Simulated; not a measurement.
Question: These are the eigenvalues of the occupied orbitals of an atom or ion with whole-number occupations (eV). Calculated with a radial shooting solver on a logarithmic mesh with Libxc functionals: Dirac Kohn-Sham, AM05, spin-unpolarised, spherical densities, finite nucleus; Fermi nuclear charge, rms radius of each element as measured or else 0.836 A^(1/3) + 0.57 fm.

1s1/2: -125020.3
2s1/2: -23662.74
2p1/2: -22876.42
2p3/2: -18387.63
3s1/2: -6054.882
3p1/2: -5689.516
3p3/2: -4646.664
3d3/2: -4062.180
3d5/2: -3854.240
4s1/2: -1590.490
4p1/2: -1422.950
4p3/2: -1146.405
4d3/2: -878.2587
4d5/2: -827.9034
4f5/2: -474.6180
4f7/2: -461.1285
5s1/2: -378.9007
5p1/2: -311.8696
5p3/2: -243.4544
5d3/2: -144.7204
5d5/2: -134.5049
6s1/2: -77.3164
6p1/2: -57.3886
6p3/2: -45.9143
5f5/2: -30.0832
5f7/2: -28.8011

Which element is it, and in what charge state? The configuration may be excited. Open shells, if any, are shared by 2j + 1.

Answer: Z = 95, americium, charge +3: Am3+ in [Rn] 5f6. The list shows which subshells hold electrons but not how many an open one holds; the 1s level, -4594.4 hartree, gives Z - s = 95.9 by -(Z - s)^2/2, which with screening and relativity narrows Z to a few neighbours, and the depths of the outer levels then fix element, charge and occupations together.

Time and hardware: the calculation behind this took 0.21 s of wall time on one thread (processor not recorded).
